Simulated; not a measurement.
Re V, configuration [Xe] 4f14 5d3.

Calculated with a radial shooting solver on a logarithmic mesh with Libxc functionals: Dirac Kohn-Sham, Wu-Cohen GGA, spin-unpolarised, spherical densities, finite nucleus; open shells are shared between the two j in proportion to 2j + 1; Fermi nuclear charge, rms radius 5.3698 fm.

Energy parts (eV):
part                       energy
total                  -454713.37
kinetic                 513943.86
electron-nucleus      -1134213.99
Hartree                 174546.47
exchange-correlation     -8989.72

Orbitals (lengths in bohr, moments of r in powers of bohr; r(90%) holds 90 % of the orbital's charge):
orbital  occ.  eigenvalue (eV)  r(90%)   <1/r>  small-component weight
1s1/2       2        -71571.04  0.0329   88.70                8.02e-02
2s1/2       2        -12438.18   0.118   21.63                1.82e-02
2p1/2       2        -11907.75   0.104   21.60                1.83e-02
2p3/2       4        -10468.00   0.115   18.04                1.65e-02
3s1/2       2        -2913.761   0.290   7.941                6.01e-03
3p1/2       2        -2676.086   0.281   7.858                5.96e-03
3p3/2       4        -2363.445   0.302   6.936                5.43e-03
3d3/2       4        -1962.628   0.275   6.831                5.32e-03
3d5/2       6        -1894.754   0.281   6.614                5.17e-03
4s1/2       2        -643.2753   0.633   3.342                1.99e-03
4p1/2       2        -543.9759   0.648   3.233                1.90e-03
4p3/2       4        -470.9883   0.695   2.911                1.70e-03
4d3/2       4        -307.5856   0.739   2.699                1.50e-03
4d5/2       6        -294.0998   0.756   2.623                1.45e-03
4f5/2       6         -88.3677   0.943   2.184                1.05e-03
4f7/2       8         -85.8478   0.958   2.152                1.03e-03
5s1/2       2        -129.2846    1.47   1.315                4.63e-04
5p1/2       2         -98.8818    1.62   1.193                3.90e-04
5p3/2       4         -87.4785    1.76   1.084                3.37e-04
5d3/2     1.2         -46.5868    2.35  0.8177                1.98e-04
5d5/2     1.8         -45.3409    2.41  0.7963                1.89e-04

The highest occupied level is 5d5/2 at -45.341 eV. The density falls to 0.001 e/bohr^3 at r = 3.18 bohr. Summed over all electrons, <r^2> = 32.02 bohr^2, which gives a Langevin (diamagnetic) susceptibility term of -25.4 x 10^-6 cm^3/mol.

Run time: the run behind this took 0.22 s of wall time on one thread (processor not recorded).
